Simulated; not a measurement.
C₂H₉ClSSi₂, SMILES `C[SiH](C)S[SiH2]Cl` at its PBE0-D4/def2-TZVP geometry, where that method's forces vanish. Total charge 0; spin multiplicity 1.

```xyz
15

C     0.4586   -1.7420    1.0909
Si    0.1827    0.0992    1.1040
C     1.3855    0.9908   -0.0075
S    -1.8786    0.5371    0.5927
Si   -1.7900    0.6875   -1.5060
Cl   -1.0483   -1.0141   -2.4098
H    -0.2545   -2.2451    1.7470
H     0.3370   -2.1425    0.0825
H     1.4694   -1.9756    1.4381
H     0.2860    0.6234    2.4921
H     1.1883    2.0640   -0.0335
H     2.3993    0.8395    0.3750
H     1.3551    0.6055   -1.0292
H    -3.1777    0.8824   -1.9784
H    -0.9129    1.7898   -1.9580
```

**Question.** What forces (eV/Å) does ωB97M-V/def2-TZVPP give on these atoms? (Best estimate.)

**Answer.** The calculation gave: 
```
C1   0.010 -0.021  0.002
Si2  0.055  0.033  0.150
C3   0.014  0.011 -0.012
S4  -0.021 -0.005  0.007
Si5 -0.090  0.207 -0.122
Cl6  0.023 -0.043  0.000
H7   0.047  0.034 -0.044
H8   0.010  0.021  0.061
H9  -0.069  0.010 -0.027
H10 -0.003 -0.061 -0.151
H11  0.012 -0.067 -0.001
H12 -0.069  0.010 -0.030
H13  0.000  0.022  0.052
H14  0.180 -0.024  0.056
H15 -0.101 -0.127  0.060
```

Wall-clock times of runs on this molecule (15 atoms): PBE0-D4/def2-TZVPP single point, 12 s; wB97M-V/def2-TZVPP single point, 16 s; PBE0-D4/def2-TZVP relaxation, 54 s. They ran on one NVIDIA H100 GPU, with 2 threads of AMD EPYC 7R13. The hosts and some GPUs were shared, and the program was a development build.
